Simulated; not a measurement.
Species: the neptunium ion Np+. Configuration: [Rn] 5f4.5 6d0.5 7s1 (fractional occupations, a model configuration).

Calculated with a radial shooting solver on a logarithmic mesh with Libxc functionals: scalar-relativistic Kohn-Sham, BLYP, spin-unpolarised, spherical densities, point nucleus.

Energy parts (eV):
| part | energy |
|---|---|
| total | -782828.00 |
| kinetic | 926377.69 |
| electron-nucleus | -1986382.72 |
| Hartree | 290303.04 |
| exchange-correlation | -13126.01 |

Orbitals (lengths in bohr, moments of r in powers of bohr; r(max) is where P^2 peaks):
| orbital | occ. | eigenvalue (eV) | <1/r> | r(max) | <r> | <r^4> |
|---|---|---|---|---|---|---|
| 1s | 2 | -119244.1 | 125.5 | 0.007952 | 0.01341 | 1.840e-07 |
| 2s | 2 | -22391.97 | 29.57 | 0.04745 | 0.05633 | 0.00002509 |
| 2p | 6 | -18517.93 | 24.49 | 0.04071 | 0.05269 | 0.00002316 |
| 3s | 2 | -5677.105 | 10.88 | 0.1344 | 0.1454 | 0.0008849 |
| 3p | 6 | -4605.346 | 9.458 | 0.1376 | 0.1500 | 0.001067 |
| 3d | 10 | -3694.872 | 8.765 | 0.1125 | 0.1365 | 0.0008246 |
| 4s | 2 | -1459.570 | 4.750 | 0.2992 | 0.3145 | 0.01780 |
| 4p | 6 | -1109.887 | 4.163 | 0.3205 | 0.3395 | 0.02491 |
| 4d | 10 | -764.5471 | 3.760 | 0.3234 | 0.3520 | 0.03121 |
| 4f | 14 | -400.3960 | 3.418 | 0.2804 | 0.3474 | 0.03539 |
| 5s | 2 | -329.7137 | 2.150 | 0.6201 | 0.6525 | 0.3169 |
| 5p | 6 | -221.0328 | 1.850 | 0.6900 | 0.7357 | 0.5265 |
| 5d | 10 | -108.4300 | 1.535 | 0.7791 | 0.8628 | 1.082 |
| 5f | 4.5 | -8.6452 | 0.9409 | 1.026 | 1.445 | 17.34 |
| 6s | 2 | -54.5014 | 0.9142 | 1.319 | 1.442 | 7.778 |
| 6p | 6 | -28.8373 | 0.7191 | 1.585 | 1.795 | 19.87 |
| 6d | 0.5 | -7.2996 | 0.4209 | 2.370 | 3.032 | 205.4 |
| 7s | 1 | -9.1504 | 0.3323 | 3.313 | 3.761 | 371.1 |

The highest occupied level is 6d at -7.300 eV. Summed over all electrons, <r^2> = 77.44 bohr^2, which gives a Langevin (diamagnetic) susceptibility term of -61.3 x 10^-6 cm^3/mol.

Cost: the calculation behind this took 0.28 s of wall time on one thread (processor not recorded).
